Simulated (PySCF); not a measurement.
# HOMO energy and vertical ionisation energy

ωB97X-D3(BJ)/ma-def2-TZVP single points (PySCF) on relaxed neutral molecules. The ionisation energy is the difference of two SCF energies at the neutral's structure.

```
                                     molecule  −ε(HOMO) / eV  vertical ionisation energy / eV
                styrene, `C=Cc1ccccc1` (C8H8)           8.71                             8.45
                2-heptyne, `CC#CCCCC` (C7H12)           9.47                             9.32
                  2-hexyne, `CC#CCCC` (C6H10)           9.47                             9.35
                   2-pentyne, `CC#CCC` (C5H8)           9.49                                ?
                     2-butyne, `CC#CC` (C4H6)           9.53                             9.53
3,3-dimethylcyclopropene, `CC1(C)C=C1` (C5H8)           9.57                             9.41
                1-heptene, `C=CCCCCC` (C7H14)           9.72                             9.56
                             `CC(C)C` (C4H10)          11.48                            11.49
                                  `CC` (C2H6)          12.12                            12.44
```

Fit a straight line to the complete rows and predict the ionisation energy of 2-pentyne, `CC#CCC` (C5H8).

IE = -1.439 + 1.137·(−ε) (8 points, rms 0.08 eV, correlation 0.998). At 9.49 this gives 9.35 eV; the calculation itself gave 9.40 eV, so the fit is off by 0.05.

(2-pentyne) Hardware: 1 thread of Arm Neoverse V1, shared with other jobs. Command: `OMP_NUM_THREADS=1 python redox_run.py task.json out`. Structures, frequencies and single points: 11 min.
